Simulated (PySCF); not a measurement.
**Question.** What does the GFN2-xTB structure of `C=C/C(=C/[S@](C)=O)C(F)(F)F` look like in three dimensions?

**Answer.** 
```xyz
18
C6H7F3OS angstrom
C     -2.9765    0.6403    0.1658
C     -1.7446    1.0561   -0.1091
C     -0.5791    0.2121   -0.3412
C      0.6340    0.7297   -0.5517
S      2.2006   -0.1245   -0.9251
C      2.5937   -0.3811    0.8687
O      3.0750    0.9556   -1.3653
C     -0.8053   -1.2779   -0.3011
F      0.2999   -1.9986   -0.5536
F     -1.2363   -1.6911    0.9068
F     -1.7214   -1.6839   -1.1923
H     -3.2510   -0.3968    0.2459
H     -3.7693    1.3508    0.3230
H     -1.5349    2.1149   -0.1726
H      0.7604    1.8023   -0.5958
H      3.5920   -0.8040    0.9095
H      1.8764   -1.0715    1.2946
H      2.5776    0.5739    1.3818
```

Any rigid rotation of these coordinates is as good. Atoms count from 1 in this order. The 2 C–S bonds span 1.823 Å (C4–S5, drawn single) to 1.854 Å (S5–C6, drawn single), a spread of 0.031 Å. Of the pairs four or more bonds apart, S5···F9 is among the closest relative to their van der Waals radii: 2.69 Å, 82 % of the sum of Bondi's values. S5 (sulfinyl sulfur) is pyramidal (angles 105.5°, 103.3° and 92.8°, sum 301.6°, 0.77 Å off the plane of its three neighbours). The 4 C–C bonds span 1.329 Å (C1=C2, drawn double) to 1.508 Å (C3–C8, drawn single), a spread of 0.179 Å.

Bonds between heavy atoms (Å): C1=C2 1.329, C2–C3 1.458, C3=C4 1.336, C4–S5 1.823, S5–C6 1.854, S5=O7 1.458, C3–C8 1.508, C8–F9 1.343, C8–F10 1.347, C8–F11 1.341.

Computed geometry: GFN2-xTB, gas phase.

Point group: C1 (no symmetry element, even within 0.4 Å). Not checked by GFN2-xTB frequencies. One conformer, not necessarily the lowest (C1–C2–C3–C4 -177°, C3–C4–S5–C6 -87°).

Run time: the PBE0/pcSseg-1 NMR shielding run behind this (18 atoms in its input) needed 46 s (wall time) on one thread (processor not recorded).
